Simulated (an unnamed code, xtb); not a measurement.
One start relaxed at several levels (xtb for GFN2-xTB, else the unnamed code in def2-TZVP; the unnamed code runs unrestricted): H7Si3 (intended: SMILES [SiH2][SiH2][SiH3]), all coordinates scaled by 0.88.

```xyz
10

Si    -0.4792     1.5083    -1.0560
Si     0.4339    -0.2003    -0.5409
Si     0.0682    -0.8643     1.3452
H     -0.1596     2.1475    -2.1317
H     -1.7608     1.6133    -0.9824
H      0.2606    -1.1967    -1.3628
H      1.7038     0.0487    -0.6726
H      0.9840    -1.6552     1.7894
H     -1.0424    -1.5132     1.4282
H     -0.0085     0.1118     2.1836
```
Charge 0, spin multiplicity 2.

Bonds are judged by distance (1.2 times the sum of covalent radii, 1.32 for bridging hydrogen, 1.5 where pieces are held stiffly; atoms across a flat four-ring of two O, N, S or halogen bridges, and doubly bridged s-block atoms, are not joined).

The multiplicity alone is fixed; the levels may sit in different spatial states.

```tsv
level	first stationary point	lowering from it (kcal/mol)	final structure	point group	Si–Si bonds (Å)	Si–H bonds (Å)	lowest mode (cm⁻¹)	rough cost (core-s, shared machine)
GFN2-xTB	minimum	0.0	same bonds	C1	2.279 to 2.309	1.464 to 1.480	25	-
PBE	minimum	0.0	same bonds	C1	2.333 to 2.350	1.496 to 1.503	75	300
PBE0	minimum	0.0	same bonds	C1	2.326 to 2.341	1.487 to 1.493	81	500
```

GFN2-xTB: This xTB method has no spin polarisation; the multiplicity only sets the occupations.
PBE, PBE0: At the end point <S²> = 0.75.
